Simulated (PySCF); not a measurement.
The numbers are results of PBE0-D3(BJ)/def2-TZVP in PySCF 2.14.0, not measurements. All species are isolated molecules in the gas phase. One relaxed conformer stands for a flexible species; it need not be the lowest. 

Reference species (SMILES): `N=C(C)C` (neutral, multiplicity 1).

* **HOMO–LUMO gap**: 7.64 eV
* **HOMO**: -7.39 eV

Changed species: `C=CCN`.

**Question.** Give the shifts of the HOMO–LUMO gap and HOMO.

**Answer.** the HOMO–LUMO gap falls by 0.20 eV, to 7.44 eV; the HOMO increases by 0.34 eV, to -7.05 eV.
